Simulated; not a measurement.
Values are calculated unless marked as measured or tabulated.
Pu, configuration [Rn] 5f6 7s2 (the NIST ground configuration).

Code: a radial shooting solver on a logarithmic mesh with Libxc functionals. Model: Dirac Kohn-Sham, OLYP, spin-unpolarised, spherical densities, finite nucleus; open shells fill j = l - 1/2 first; Fermi nuclear charge, rms radius 5.8948 fm.

Energy parts (eV):
part                       energy
total                  -807613.28
kinetic                 999063.03
electron-nucleus      -2093679.96
Hartree                 300824.67
exchange-correlation    -13821.02

Orbitals (lengths in bohr, moments of r in powers of bohr; r(90%) holds 90 % of the orbital's charge):
orbital  occ.  eigenvalue (eV)       <r^4>      <r^2>      <r>  r(90%)
1s1/2       2        -121857.3   1.751e-07  0.0002466  0.01323  0.0246
2s1/2       2        -22954.88  0.00002347   0.003618  0.05470  0.0867
2p1/2       2        -22178.80  0.00001330   0.002477  0.04413  0.0749
2p3/2       4        -17919.13  0.00002604   0.003639  0.05463  0.0888
3s1/2       2        -5834.915   0.0008334    0.02341   0.1425   0.211
3p1/2       2        -5475.570   0.0007024    0.02096   0.1336   0.202
3p3/2       4        -4488.287    0.001145    0.02704   0.1525   0.228
3d3/2       4        -3913.893   0.0007200    0.02023   0.1313   0.204
3d5/2       6        -3715.687   0.0008272    0.02184   0.1368   0.211
4s1/2       2        -1503.621     0.01672     0.1080   0.3091   0.443
4p1/2       2        -1339.444     0.01689     0.1073   0.3068   0.445
4p3/2       4        -1078.969     0.02627     0.1343   0.3439   0.497
4d3/2       4        -816.1991     0.02718     0.1329   0.3396   0.503
4d5/2       6        -768.5397     0.03067     0.1414   0.3505   0.518
4f5/2       6        -422.4394     0.03142     0.1332   0.3375   0.522
4f7/2       8        -409.7688     0.03330     0.1373   0.3429   0.530
5s1/2       2        -334.7841      0.2939     0.4580   0.6399   0.903
5p1/2       2        -269.7366      0.3492     0.4948   0.6637   0.944
5p3/2       4        -206.4077      0.5499     0.6203   0.7433    1.06
5d3/2       4        -110.7516      0.9169     0.7786   0.8277    1.20
5d5/2       6        -101.3310       1.052     0.8328   0.8560    1.25
6s1/2       2         -48.3870       7.363      2.258    1.421    2.02
6p1/2       2         -29.6692       12.28      2.858    1.593    2.30
6p3/2       4         -19.7881       23.11      3.876    1.852    2.69
7s1/2       2          -3.4691       691.0      20.45    4.224    6.31
5f5/2       6          -2.1268       20.59      2.588    1.411    2.34
5f7/2       0          -1.1170       33.90      2.984    1.490    2.50

The highest occupied level is 5f5/2 at -2.127 eV. For comparison, the ionisation energy in NIST's Atomic Spectra Database is 6.026 eV (measured). In exact Kohn-Sham theory the highest level is minus the ionisation energy, but local and semilocal functionals leave it too shallow, through self-interaction and a potential that decays too fast; potentials with the right tail come closer. The electron density at the nucleus is 7.249e+06 e/bohr^3. Summed over all electrons, <r^2> = 99.34 bohr^2, which gives a Langevin (diamagnetic) susceptibility term of -78.7 x 10^-6 cm^3/mol. The density falls to 0.001 e/bohr^3 at r = 5.23 bohr.

Beside tabulated values, note that spin-unpolarised runs miss the spin-polarisation part of the exchange energy of open shells.

Cost: the run behind this needed 0.19 s on one thread (processor not recorded).
